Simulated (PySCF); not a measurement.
Ranking problems on computed properties.

All species are isolated and taken at one optimised geometry, non-relativistic unless stated. Electronic properties by PySCF.

The conformers computed, where there is a choice (atom-mapped SMILES and torsion angles):
- `[F:1][C@@H:2]1[CH2:3][C@H:4]1[B:5]1[O:6][CH2:7][CH2:8][O:9]1`: C3–C4–B5–O6 -147°
- `[CH3:1][CH2:2][O:3][C@@H:4]([F:5])[CH2:6][C:7]([F:8])([F:9])[F:10]`: C1–C2–O3–C4 178°, C2–O3–C4–F5 73°, O3–C4–C6–C7 69°, C4–C6–C7–F8 173°
- `[SiH3:1][O:2][SiH:3]([O:4][SiH3:5])[O:6][SiH2:7][Br:8]`: Si1–O2–Si3–O4 36°, O2–Si3–O4–Si5 -33°, O2–Si3–O6–Si7 75°, Si3–O6–Si7–Br8 -44°
- `[CH3:1][CH:2]([CH3:3])[SiH2:4]/[CH:5]=[CH:6]/[SiH3:7]`: C1–C2–Si4–C5 -57°, C2–Si4–C5–C6 117°
- `[CH3:1][O:2][C:3](=[O:4])[c:5]1[cH:6][n:7][cH:8][n:9]1[SiH3:10]`: C1–O2–C3–O4 0°, O2–C3–C5–C6 0°
- `[O:1]=[CH:2][SiH2:3][F:4]`: O1–C2–Si3–F4 179°

The conformers of `C=C(/C=C/F)CB(O)O` aren't listed.

**Question.** Rank by HOMO–LUMO gap, highest first (PBE0/def2-SVPD at PBE0-D3(BJ)/def2-SVP geometries).
A. `CCO[C@@H](F)CC(F)(F)F`
B. `C=C(/C=C/F)CB(O)O`
C. `S=C=[N][Ga]([N]=C=S)[N]=C=S`
D. `F[C@@H]1C[C@H]1B1OCCO1`

**Answer.** A (9.28 eV), D (8.41 eV), B (5.80 eV), C (5.03 eV).

**Question.** By how much do the two ends of that ranking differ?

**Answer.** By 4.25 eV, between `CCO[C@@H](F)CC(F)(F)F` and `S=C=[N][Ga]([N]=C=S)[N]=C=S`.

**Question.** Rank by lowest triplet excitation (Tamm–Dancoff), lowest first (TDA PBE0/def2-SVPD at PBE0-D3(BJ)/def2-SVP geometries).
A. `F[C@@H]1C[C@H]1B1OCCO1`
B. `C=C(/C=C/F)CB(O)O`
C. `CCO[C@@H](F)CC(F)(F)F`
D. `S=C=[N][Ga]([N]=C=S)[N]=C=S`

**Answer.** B (3.11 eV), D (3.74 eV), A (6.97 eV), C (7.88 eV).

**Question.** Rank by static isotropic polarisability, lowest first (PBE0/def2-SVPD at PBE0-D3(BJ)/def2-SVP geometries).
A. `S=C=[N][Ga]([N]=C=S)[N]=C=S`
B. `C=C(/C=C/F)CB(O)O`
C. `[C@H](CC(F)(F)F)(OCC)F`
D. `F[C@@H]1C[C@H]1B1OCCO1`

**Answer.** C (70.1 au), D (74.9 au), B (86.0 au), A (167.2 au).

**Question.** By how much do the two ends of that ranking differ?

**Answer.** By 97.1 au, between `S=C=[N][Ga]([N]=C=S)[N]=C=S` and `CCO[C@@H](F)CC(F)(F)F`.

**Question.** Rank by lowest singlet excitation, lowest first (TDDFT PBE0/def2-SVPD at PBE0-D3(BJ)/def2-SVP geometries).
A. `C=C(/C=C/F)CB(O)O`
B. `CCO[C@@H](F)CC(F)(F)F`
C. `S=C=[N][Ga]([N]=C=S)[N]=C=S`
D. `C1COB([C@H]2[C@@H](C2)F)O1`

**Answer.** C (3.92 eV), A (5.57 eV), D (7.13 eV), B (8.08 eV).

**Question.** Give the two extremes of that set as wavelengths.

**Answer.** `S=C=[N][Ga]([N]=C=S)[N]=C=S`: 316 nm; `CCO[C@@H](F)CC(F)(F)F`: 153 nm.

**Question.** Rank by HOMO energy, highest first (PBE0/def2-SVPD at PBE0-D3(BJ)/def2-SVP geometries).
A. `C=C(/C=C/F)CB(O)O`
B. `CCO[C@@H](F)CC(F)(F)F`
C. `F[C@@H]1C[C@H]1B1OCCO1`
D. `S=C=[N][Ga]([N]=C=S)[N]=C=S`

**Answer.** A (-6.52 eV), D (-7.82 eV), C (-8.15 eV), B (-8.63 eV).

**Question.** Rank by smallest rotational constant, highest first (PBE0-D3(BJ)/def2-SVP).
A. `[C@H]1(F)[C@@H](C1)B1OCCO1`
B. `S=C=[N][Ga]([N]=C=S)[N]=C=S`
C. `C(=C\[SiH3])/[SiH2]C(C)C`
D. `O=C[SiH2]F`
E. `[SiH3]O[SiH](O[SiH3])O[SiH2]Br`
F. `COC(=O)c1cncn1[SiH3]`

**Answer.** D (2.790 GHz), A (0.805 GHz), F (0.628 GHz), C (0.568 GHz), E (0.455 GHz), B (0.206 GHz).

**Question.** Give the two extremes of that set in cm⁻¹.

**Answer.** `S=C=[N][Ga]([N]=C=S)[N]=C=S`: 0.0069 cm⁻¹; `O=C[SiH2]F`: 0.0931 cm⁻¹.

Wall time of the runs: PBE0-D3(BJ)/def2-SVP geometry optimisation (6 runs, 7 to 21 atoms), 8.9 s to 19 min each; TDDFT PBE0/def2-SVPD (4 runs, 10 to 18 atoms), 97 s to 13 min each. They ran on one thread of various Arm Neoverse and Intel Xeon processors (where recorded). This isn't a like-for-like benchmark. Some hosts were shared with other jobs, which can slow a run.
